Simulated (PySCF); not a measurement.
Ga(H)(F)2(NH3) (F2GaH4N), SMILES N.[GaH]([F])[F] (of its parts, which are bonded in the computed structure), neutral, multiplicity 1.

Coordinates come from a ωB97X-D3(BJ)/def2-SVP optimisation.

Two levels are set side by side: PBE/def2-TZVP (PySCF) and r2SCAN/def2-TZVP (PySCF). Same geometry, gas phase. Differences are taken from unrounded values.

```csv
quantity,r2SCAN
orbital gap (eV),7.40
highest occupied level (eV),-7.74
lowest empty level (eV),-0.34
dipole moment (D),5.87
mean polarisability (bohr³),35.9
```

Question: What does PBE give, and how far is it from r2SCAN? (Estimate from the structure and the level; the computed values follow.)

Answer: 
```json
[
 {"quantity": "orbital gap (eV)", "PBE": "6.27", "PBE minus r2SCAN": "-1.13"},
 {"quantity": "highest occupied level (eV)", "PBE": "-7.35", "PBE minus r2SCAN": "0.39"},
 {"quantity": "lowest empty level (eV)", "PBE": "-1.08", "PBE minus r2SCAN": "-0.74"},
 {"quantity": "dipole moment (D)", "PBE": "5.76", "PBE minus r2SCAN": "-0.11"},
 {"quantity": "mean polarisability (bohr³)", "PBE": "37.6", "PBE minus r2SCAN": "1.7"}
]
```

Rough cost on one machine, each run with all the roots and properties that it gave: r2SCAN against PBE about 4 times.
